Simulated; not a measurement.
A nudged elastic band was laid between two geometries of CH5BNO (9 atoms, charge 1, multiplicity 1).

Theory: RHF/def2-SVP.

```
movable images  : 7
climbing image  : yes
spring          : 5.0 eV/Å²
optimiser       : quadratic models (default)
start path      : IDPP
force threshold : 0.05 eV/Å
iteration limit : 60
end points      : relaxed
```

First end point:

```xyz
9
Properties=species:S:1:pos:R:3
B -0.083 1.014 -0.903
N 0.486 -0.255 -0.412
C 0.169 -0.905 0.676
O -0.697 -0.559 1.517
H 0.344 1.443 -1.919
H -0.935 1.534 -0.255
H 1.207 -0.694 -0.961
H 0.677 -1.835 0.911
H -1.167 0.257 1.346
```

Last end point:

```xyz
9
Properties=species:S:1:pos:R:3
B -0.397 1.312 -0.773
N 0.226 0.037 -0.348
C -0.107 -0.592 0.740
O 0.385 -1.676 1.153
H -0.007 1.787 -1.785
H -1.239 1.757 -0.064
H 0.945 -0.367 -0.929
H -0.877 -0.173 1.378
H 1.069 -2.087 0.628
```

Task: What changes between the two ends?

Result: No bond is made or broken. The dihedral B1–N2–C3–O4 goes from 0 to 180°.

Task: What energy profile does the band end with?

Result: It converged. The highest image is number 4 of 0 to 8, 108.3 kJ/mol above the first end and 109.5 kJ/mol above the last; the last end lies 1.1 kJ/mol below the first. A vibrational analysis at the climbing image gives one clearly imaginary mode, 510i cm⁻¹: a first-order saddle point. Limits of this set-up: the dipole of an ion depends on the origin.

| image | path coordinate (Å) | energy (kJ/mol) | dihedral B1–N2–C3–O4 (°) |
| --- | --- | --- | --- |
| 0 | 0.00 | 0.0 | 0 |
| 1 | 0.66 | 10.7 | -23 |
| 2 | 1.32 | 41.0 | -50 |
| 3 | 1.98 | 83.0 | -77 |
| 4 | 2.64 | 108.3 | -99 |
| 5 | 3.25 | 82.3 | -115 |
| 6 | 3.86 | 39.5 | -136 |
| 7 | 4.47 | 9.6 | -158 |
| 8 | 5.09 | -1.1 | 180 |

Task: What is the geometry of the highest image?

Result: 
```xyz
9
Properties=species:S:1:pos:R:3
B -0.561 0.510 -1.247
N 0.444 -0.027 -0.354
C 0.147 -0.694 0.790
O 0.169 -0.160 1.904
H -0.181 1.000 -2.257
H -1.699 0.437 -0.899
H 1.407 -0.094 -0.654
H -0.140 -1.745 0.804
H 0.414 0.772 1.913
```

Task: What are the harmonic wavenumbers there?

Result: 510i, 256, 316, 591, 668, 878, 958, 1073, 1092, 1217, 1273, 1329, 1370, 1510, 1548, 1809, 2751, 2893, 3353, 3712, 3936 cm⁻¹.

Run time: 83 s on 1 CPU thread of a shared host.
